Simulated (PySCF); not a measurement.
What settings do to a single point of [ReO(OH)3]2+

The sound run of [ReO(OH)3]2+ (singlet) uses PySCF 2.14.0, RKS PBE, Re def2-SVP with ECP60, O def2-SVP, H def2-SVP; non-relativistic Hamiltonian with scalar-relativistic core potentials where named; density fitting; no spin-orbit coupling, grid (50, 194), threshold 1e-8 Eh and 55 cycles, at the relaxed geometry:

```xyz
8

Re   -0.1261   -0.0915   -0.1450
O     0.9008    0.7733    0.8416
O    -1.2516   -1.0168    0.8769
H    -1.6337   -1.3290    1.7509
O     0.8492   -1.1904   -1.1486
H     1.7024   -1.6000   -1.4832
O    -1.0245    1.0558   -1.1668
H    -1.2603    1.9698   -1.5079
```

There Re1 has a Mulliken charge of 1.54 e and the dipole about the centre of mass is 1.28 D. Each run below changes one thing and starts from free metal ions and neutral atoms unless it says otherwise; with 55 cycles, smearing, a level shift and second-order steps follow where DIIS fails, and their cycles count. Energy shifts count from the sound run.

```csv
change,outcome,cycles,energy shift (eV),largest force component (eV/Å),charge on Re1 (e),dipole about the centre of mass (D)
"grid (30, 86)",converged,14,-0.13,0.21,1.55,1.28
"O2 put 0.5 Å from Re1, limit 93 cycles",not converged,93,–,–,–,–
all coordinates × 1.12,converged,22,3.75,4.63,1.52,1.35
```

Problem. How does the run with this change end: start from the bare core Hamiltonian, limit 61 cycles?

Solution. outcome converged, cycles 20, energy shift (eV) 0.0000, largest force component (eV/Å) 0.02, charge on Re1 (e) 1.54, dipole about the centre of mass (D) 1.28.

Forces carry noise of the integration grid, about 0.01 to 0.03 eV/Å.

Time and hardware: 6 timed runs behind this (inputs of 8 atoms; 1 unconverged or failed) lasted 4.6 s to 2.2 min of wall time each (median 10 s), on 2 threads of Arm Neoverse V1. The hosts were shared with other jobs.
